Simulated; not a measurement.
Consider the isomerisation: `[CH3][Al]([OH])[CH2]F` → `C[CH2][Al]([OH])[F]`.

Program: an electronic-structure code. Geometries: PBE0-D4/def2-TZVP. ΔE: electronic, gas phase. CBS: MP2 limit from def2 TZ/QZ plus the TZ coupled-cluster correction, frozen cores. DFT in def2-TZVPP. Each species was taken in one conformer, which may not be the lowest.

CCSD(T)/CBS gives -255.0 kJ/mol.

(1) Another level gave -245.9 kJ/mol. Which?
A. CCSD(T)/def2-TZVPP
B. r2SCAN-D4/def2-TZVPP
C. PBE0/def2-TZVPP
D. PBE-D4/def2-TZVPP

Largest T1 diagnostic among the species: 0.012.

Results:

(1) B. r2SCAN-D4 -245.9, CCSD(T)/def2-TZVPP -253.5, PBE0 -241.5, PBE-D4 -234.9 kJ/mol.

From PBE to PBE0 (25 % exact exchange), in def2-TZVPP and without D4, ΔE moves by −7.7 kJ/mol.

CCSD(T)/CBS has its own doubt, a few kJ/mol and more with outer-core shells, so smaller differences from it don't rank the levels.

Wall time of a run on species here: PBE0-D4/def2-TZVP vibrational analysis, 1.8 min. It ran on 4 threads of Arm Neoverse V2. Shared host; development build.
